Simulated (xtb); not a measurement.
Intended: CH$_{9}$AlO$_{2}$Si$_{2}$, triplet, at the geometry of the source list (GFN-xTB shapes and energies of metal compounds can be far from the true ones) (a higher spin typed on purpose: for a closed-shell molecule this is an excited state), GFN2-xTB with ALPB(water) in xtb.

Input for xtb:
```
$ xtb mol.xyz --gfn 2 --chrg 0 --uhf 2 --alpb water --json

# file mol.xyz
15

Al    0.44068413    0.64515250    0.62455448
C     2.00764503    3.23237654    2.84328193
H     3.24806126    2.41015670    4.26397803
H     0.54575290    4.31405577    3.81195554
H     3.10595386    4.58201893    1.73854803
O    -1.68620262    1.55184309   -1.54844159
Si   -3.72011485    2.30905635   -3.72559505
H    -6.22608066    1.68128933   -2.73159911
H    -3.11804811    0.86908504   -6.01783284
H    -3.43117572    5.03252964   -4.13698843
O     1.14857554   -2.44454971    0.84489655
Si    1.78938167   -5.44448994    0.97528765
H    -0.53876092   -6.74915685    1.70831242
H     3.76716903   -5.77103461    2.88296618
H     2.66715945   -6.21871073   -1.53332378
```

Output, abridged:

```
ERROR STOP

Error termination. Backtrace:
 248    -17.6885621 -0.216616E-02  0.550E+00    0.06       1.0  T
 249    -17.6716917  0.168704E-01  0.561E+00    0.07       1.0  T
 250    -17.6740762 -0.238444E-02  0.563E+00    0.07       1.0  T

   *** convergence criteria cannot be satisfied within 250 iterations ***

         #    Occupation            Energy/Eh            Energy/eV
      -------------------------------------------------------------
         1        2.0000           -0.6823520             -18.5677
       ...           ...                  ...                  ...
        13        2.0000           -0.4264339             -11.6039
        14        1.9999           -0.4250456             -11.5661
        15        1.9738           -0.4196112             -11.4182
        16        1.9420           -0.4188267             -11.3969
        17        1.5844           -0.4165339             -11.3345
        18        1.3606           -0.4157395             -11.3128
        19        0.9011           -0.4139032             -11.2629 (HOMO)
        20        0.2382           -0.4113522             -11.1935 (LUMO)
        21                         -0.3803670             -10.3503
        22                         -0.3788122             -10.3080
        23                         -0.3786236             -10.3029
        24                         -0.3778602             -10.2821
       ...                                ...                  ...
        48                         -0.0604875              -1.6459
      -------------------------------------------------------------
                  HL-Gap            0.0025509 Eh            0.0694 eV
             Fermi-level           -0.4143228 Eh          -11.2743 eV

 transition dipole moment (au) for excitation:          18          19
     X       Y       Z
  -1.2328   1.2137  -1.8270  total (au/Debye):    2.516   6.396
 dE (eV)             :    0.050
 oscillator strength :  0.10961E-01

########################################################################
[ERROR] Program stopped due to fatal error
-3- Single point calculation terminated
-2- xtb_calculator_singlepoint: Electronic structure method terminated
-1- scf: Self consistent charge iterator did not converge
########################################################################

abnormal termination of xtb
```

Task: Find the mistake and give the fix.

Result: Coordinates in bohr were typed where the program reads ångström. The run doesn't converge: `-1- scf: Self consistent charge iterator did not converge`. Mend: convert the coordinates to ångström or declare the unit.
```diff
-Al    0.44068413    0.64515250    0.62455448
-C     2.00764503    3.23237654    2.84328193
-H     3.24806126    2.41015670    4.26397803
-H     0.54575290    4.31405577    3.81195554
-H     3.10595386    4.58201893    1.73854803
-O    -1.68620262    1.55184309   -1.54844159
-Si   -3.72011485    2.30905635   -3.72559505
-H    -6.22608066    1.68128933   -2.73159911
-H    -3.11804811    0.86908504   -6.01783284
-H    -3.43117572    5.03252964   -4.13698843
-O     1.14857554   -2.44454971    0.84489655
-Si    1.78938167   -5.44448994    0.97528765
-H    -0.53876092   -6.74915685    1.70831242
-H     3.76716903   -5.77103461    2.88296618
-H     2.66715945   -6.21871073   -1.53332378
+Al     0.23320000     0.34140000     0.33050000
+C      1.06240000     1.71050000     1.50460000
+H      1.71880000     1.27540000     2.25640000
+H      0.28880000     2.28290000     2.01720000
+H      1.64360000     2.42470000     0.92000000
+O     -0.89230000     0.82120000    -0.81940000
+Si    -1.96860000     1.22190000    -1.97150000
+H     -3.29470000     0.88970000    -1.44550000
+H     -1.65000000     0.45990000    -3.18450000
+H     -1.81570000     2.66310000    -2.18920000
+O      0.60780000    -1.29360000     0.44710000
+Si     0.94690000    -2.88110000     0.51610000
+H     -0.28510000    -3.57150000     0.90400000
+H      1.99350000    -3.05390000     1.52560000
+H      1.41140000    -3.29080000    -0.81140000
```
The mended run converges to -19.45630 Eh.
